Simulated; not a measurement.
Results of a calculation; reference values are marked as such.
Neutral actinium, 89 electrons, occupied as [Rn] 6d1 7s2.

Code: a radial shooting solver on a logarithmic mesh with Libxc functionals. Model: scalar-relativistic Kohn-Sham, LDA (Slater exchange, Perdew-Wang correlation), spin-polarised, spherical densities, finite nucleus; open shells are filled with parallel spins first (spin-orbit coupling, left out, can overturn this in heavy ions); Fermi nuclear charge, rms radius 5.6697 fm; hard spherical wall at 2.5 bohr.

Energy parts (Ry):
| part | energy |
|---|---|
| total | -51327.7672 |
| kinetic | 59640.2510 |
| electron-nucleus | -129707.1138 |
| Hartree | 19609.2649 |
| exchange-correlation | -870.1693 |

Orbitals (lengths in bohr, moments of r in powers of bohr; r(max) is where P^2 peaks):
orbital  occ.  eigenvalue (Ry)    r(max)   <1/r>
1s up       1        -7853.194  0.008625   115.6
1s down     1        -7853.194  0.008625   115.6
2s up       1        -1446.528   0.05084   27.23
2s down     1        -1446.522   0.05084   27.23
2p up       3        -1215.331   0.04304   23.15
2p down     3        -1215.326   0.04304   23.15
3s up       1        -357.5577    0.1437   10.06
3s down     1        -357.5542    0.1437   10.06
3p up       3        -292.7824    0.1456   8.904
3p down     3        -292.7787    0.1456   8.904
3d up       5        -233.3959    0.1187   8.294
3d down     5        -233.3908    0.1188   8.294
4s up       1        -85.70303    0.3206   4.377
4s down     1        -85.69690    0.3206   4.377
4p up       3        -64.51611    0.3412   3.879
4p down     3        -64.50992    0.3412   3.879
4d up       5        -42.14203    0.3449   3.501
4d down     5        -42.13490    0.3449   3.501
4f up       7        -18.04698    0.3020   3.146
4f down     7        -18.03940    0.3020   3.146
5s up       1        -15.53127    0.6761   1.929
5s down     1        -15.51297    0.6761   1.929
5p up       3         -9.21740    0.7531   1.655
5p down     3         -9.19955    0.7531   1.655
5d up       5         -2.44117    0.8720   1.327
5d down     5         -2.42216    0.8721   1.328
6s up       1          0.17295     1.469  0.8898
6s down     1          0.21135     1.466  0.8917
6p up       3          2.14525     1.630  0.8468
6p down     3          2.19093     1.628  0.8481
6d up       1          5.04204     1.790  0.8791
6d down     0          5.09104     1.789  0.8789
7s up       1          8.95259     2.003  0.9703
7s down     1          8.98761     2.003  0.9693
7p up       0         11.57462     2.049  0.9951
7p down     0         11.60712     2.049  0.9947
7d up       0         15.26048     2.094   1.038
7d down     0         15.29242     2.093   1.038

The highest occupied level is 7s down at 122.28 eV. The configuration is held as typed, so some empty levels lie below it. Spin moment in Bohr magnetons: 1. The electron density at the nucleus is 5.29e+06 e/bohr^3 (large components only). Summed over all electrons, <r^2> = 50.44 bohr^2, which gives a Langevin (diamagnetic) susceptibility term of -40 x 10^-6 cm^3/mol. The spin density at the nucleus is -5.772 e/bohr^3 (1s -0.280, 2s -1.124, 3s -0.086, 4s 0.598, 5s -0.279, 6s -7.345, 7s 2.744). The density falls to 0.001 e/bohr^3 at r = 2.46 bohr.

The run behind this needed 0.32 s on one thread (processor not recorded).
